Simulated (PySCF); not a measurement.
C$_{5}$H$_{11}$N$_{2}$, charge -1, singlet, at a GFN2-xTB geometry (a state made from the parent by changing its charge), with bond 10-1 at 1.6 times its length; SVWN5/3-21G (PySCF).

Input for PySCF:
```python
from pyscf import gto, scf, dft

mol = gto.M(
    atom='''
C     2.54633656    0.34613736    0.04126230
C     1.01659727    0.59806744   -0.13674803
N     0.45094667    1.49651782   -0.70529373
N     0.36602343   -0.57276357    0.63718732
C    -1.03838185   -0.79589937    0.39669959
C    -1.80856950    0.44788034    0.83386891
C    -1.35572873   -1.09781319   -1.08108936
H     2.78656341    0.17722451    1.09263820
H     2.86783606   -0.52840364   -0.53383155
H     3.42633163    1.73844066   -0.53235008
H     0.89088290   -1.42013345    0.42737675
H    -1.36062988   -1.67035360    1.00641352
H    -1.35494912    1.27273857    0.27573907
H    -1.67252320    0.62004679    1.89963496
H    -2.87248598    0.35556613    0.61307309
H    -2.42631140   -1.23372109   -1.23984936
H    -1.00079041   -0.24767044   -1.65952531
H    -0.83423889   -1.99813603   -1.41163928
''',
    basis='3-21g',
    charge=-1,
    verbose=4,
)

mf = dft.RKS(mol)
mf.xc = 'lda,vwn'
mf.diis = False
mf.max_cycle = 100
mf.kernel()
```

### Question
What does PySCF print? Leave out banner, timings and long lists.

### Answer

```
PySCF version 2.14.0

[INPUT] verbose = 4
[INPUT] num. atoms = 18
[INPUT] num. electrons = 56
[INPUT] charge = -1
[INPUT] spin (= nelec alpha-beta = 2S) = 0
[INPUT] symmetry False subgroup None
[INPUT] Mole.unit = angstrom
[INPUT] Symbol           X                Y                Z      unit          X                Y                Z       unit  Magmom
[...]
nuclear repulsion = 308.886016783955
number of shells = 57
number of NR pGTOs = 138
number of NR cGTOs = 85
basis = 3-21g
ecp = {}

******** <class 'pyscf.dft.rks.RKS'> ********
method = RKS
initial guess = minao
damping factor = 0
level_shift factor = 0
DIIS disabled
SCF conv_tol = 1e-09
SCF conv_tol_grad = None
SCF max_cycles = 100
direct_scf = True
direct_scf_tol = 1e-13
XC library pyscf.dft.libxc version 7.1.2
    S. Lehtola, C. Steigemann, M. J. T. Oliveira, and M. A. L. Marques,  SoftwareX 7, 1–5 (2018)
XC functionals = lda,vwn
    P. A. M. Dirac,  Math. Proc. Cambridge Philos. Soc. 26, 376 (1930)
    F. Bloch,  Z. Phys. 57, 545 (1929)
    S. H. Vosko, L. Wilk, and M. Nusair,  Can. J. Phys. 58, 1200 (1980)
radial grids:
    Treutler-Ahlrichs [JCP 102, 346 (1995); DOI:10.1063/1.469408] (M4) radial grids

becke partition: Becke, JCP 88, 2547 (1988); DOI:10.1063/1.454033
pruning grids: <function nwchem_prune>
grids dens level: 3
symmetrized grids: False
atomic radii adjust function: <function treutler_atomic_radii_adjust>
small_rho_cutoff = 0
Set gradient conv threshold to 3.16228e-05
Initial guess from minao.
tot grids = 206288
init E= -302.24419357014
[...]
cycle= 1 E= -301.869310344505  delta_E= 0.375  |g|= 0.903  |ddm|= 4.09
[...]
cycle= 2 E= -299.85613006972  delta_E= 2.01  |g|= 2.28  |ddm|= 5.85
[...]
cycle= 3 E= -290.957705820283  delta_E=  8.9  |g|= 5.42  |ddm|= 14.4
[...]
cycle= 4 E= -227.932257765213  delta_E=   63  |g|= 8.85  |ddm|= 41.2
[...]
cycle= 5 E= -234.792210683  delta_E= -6.86  |g|= 10.2  |ddm|= 42.2
[...]
cycle= 6 E= -174.998981263295  delta_E= 59.8  |g|= 7.73  |ddm|=   49
[...]
cycle= 7 E= -151.586554600244  delta_E= 23.4  |g|=  9.4  |ddm|= 51.9
[...]
cycle= 8 E= -138.30814175789  delta_E= 13.3  |g|= 8.02  |ddm|=   55
[...]
cycle= 9 E= -87.0607699779409  delta_E= 51.2  |g|= 9.71  |ddm|= 62.9
[...]
cycle= 10 E= -48.0698121151678  delta_E=   39  |g|= 8.54  |ddm|= 66.4
[...]
cycle= 11 E= -82.2952388676435  delta_E= -34.2  |g|= 8.84  |ddm|= 82.2
[...]
cycle= 12 E= -45.498399738962  delta_E= 36.8  |g|=  9.2  |ddm|= 86.6
[...]
[...]
[...]
cycle= 69 E= -82.4075286067725  delta_E= -39.6  |g|= 8.89  |ddm|= 94.2
[...]
cycle= 70 E= -42.7844553825261  delta_E= 39.6  |g|= 9.59  |ddm|= 94.2
[...]
cycle= 71 E= -82.4075286067919  delta_E= -39.6  |g|= 8.89  |ddm|= 94.2
[...]
cycle= 72 E= -42.784455382192  delta_E= 39.6  |g|= 9.59  |ddm|= 94.2
[...]
cycle= 73 E= -82.4075286067969  delta_E= -39.6  |g|= 8.89  |ddm|= 94.2
[...]
cycle= 74 E= -42.784455382081  delta_E= 39.6  |g|= 9.59  |ddm|= 94.2
[...]
cycle= 75 E= -82.4075286067953  delta_E= -39.6  |g|= 8.89  |ddm|= 94.2
[...]
cycle= 76 E= -42.7844553820148  delta_E= 39.6  |g|= 9.59  |ddm|= 94.2
[...]
cycle= 77 E= -82.4075286067963  delta_E= -39.6  |g|= 8.89  |ddm|= 94.2
[...]
cycle= 78 E= -42.7844553819992  delta_E= 39.6  |g|= 9.59  |ddm|= 94.2
[...]
cycle= 79 E= -82.407528606799  delta_E= -39.6  |g|= 8.89  |ddm|= 94.2
[...]
cycle= 80 E= -42.7844553819619  delta_E= 39.6  |g|= 9.59  |ddm|= 94.2
[...]
cycle= 81 E= -82.4075286068007  delta_E= -39.6  |g|= 8.89  |ddm|= 94.2
[...]
cycle= 82 E= -42.784455381962  delta_E= 39.6  |g|= 9.59  |ddm|= 94.2
[...]
cycle= 83 E= -82.4075286067992  delta_E= -39.6  |g|= 8.89  |ddm|= 94.2
[...]
cycle= 84 E= -42.7844553819482  delta_E= 39.6  |g|= 9.59  |ddm|= 94.2
[...]
cycle= 85 E= -82.4075286068015  delta_E= -39.6  |g|= 8.89  |ddm|= 94.2
[...]
cycle= 86 E= -42.7844553819766  delta_E= 39.6  |g|= 9.59  |ddm|= 94.2
[...]
cycle= 87 E= -82.4075286067984  delta_E= -39.6  |g|= 8.89  |ddm|= 94.2
[...]
cycle= 88 E= -42.7844553819528  delta_E= 39.6  |g|= 9.59  |ddm|= 94.2
[...]
cycle= 89 E= -82.4075286068  delta_E= -39.6  |g|= 8.89  |ddm|= 94.2
[...]
cycle= 90 E= -42.78445538195  delta_E= 39.6  |g|= 9.59  |ddm|= 94.2
[...]
cycle= 91 E= -82.4075286068041  delta_E= -39.6  |g|= 8.89  |ddm|= 94.2
[...]
cycle= 92 E= -42.7844553819617  delta_E= 39.6  |g|= 9.59  |ddm|= 94.2
[...]
cycle= 93 E= -82.4075286068024  delta_E= -39.6  |g|= 8.89  |ddm|= 94.2
[...]
cycle= 94 E= -42.7844553819648  delta_E= 39.6  |g|= 9.59  |ddm|= 94.2
[...]
cycle= 95 E= -82.407528606804  delta_E= -39.6  |g|= 8.89  |ddm|= 94.2
[...]
cycle= 96 E= -42.7844553819485  delta_E= 39.6  |g|= 9.59  |ddm|= 94.2
[...]
cycle= 97 E= -82.4075286067979  delta_E= -39.6  |g|= 8.89  |ddm|= 94.2
[...]
cycle= 98 E= -42.7844553819691  delta_E= 39.6  |g|= 9.59  |ddm|= 94.2
[...]
cycle= 99 E= -82.4075286068011  delta_E= -39.6  |g|= 8.89  |ddm|= 94.2
[...]
cycle= 100 E= -42.7844553819669  delta_E= 39.6  |g|= 9.59  |ddm|= 94.2
SCF not converged.
SCF energy = -42.7844553819669
```

The run did not converge; its last values are not results.
